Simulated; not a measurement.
The mean radii <r> (bohr) of the occupied orbitals of an atom or ion are listed with their occupations. Method: scalar-relativistic Kohn-Sham, SCAN, spin-polarised, spherical densities, finite nucleus; meta-GGA in the generalised Kohn-Sham scheme; Fermi nuclear charge, rms radius of each element as measured or else 0.836 A^(1/3) + 0.57 fm; computed with a radial shooting solver on a logarithmic mesh with Libxc functionals.

| orbital | occ. | <r> |
|---|---|---|
| 1s | 2 | 0.01388 |
| 2s | 2 | 0.05825 |
| 2p | 6 | 0.05412 |
| 3s | 2 | 0.1492 |
| 3p | 6 | 0.1528 |
| 3d | 10 | 0.1389 |
| 4s | 2 | 0.3071 |
| 4p | 6 | 0.3230 |
| 4d | 10 | 0.3238 |

Name the element and its charge. Open shells, if any, are filled with parallel spins first.

Answer. Z = 91, protactinium, charge +45: Pa45+ in [Kr] 4d10. The 1s radius gives Z: for a bare nucleus <r> = (2 gamma + 1)/(2Z) with gamma = sqrt(1 - (Z/c)^2), 0.01371 bohr for Z = 91, and screening makes it slightly larger (0.01388 here). The occupations add up to 46, and the charge is Z minus that.

Run time: the calculation behind this needed 0.16 s of wall time on one thread (processor not recorded).
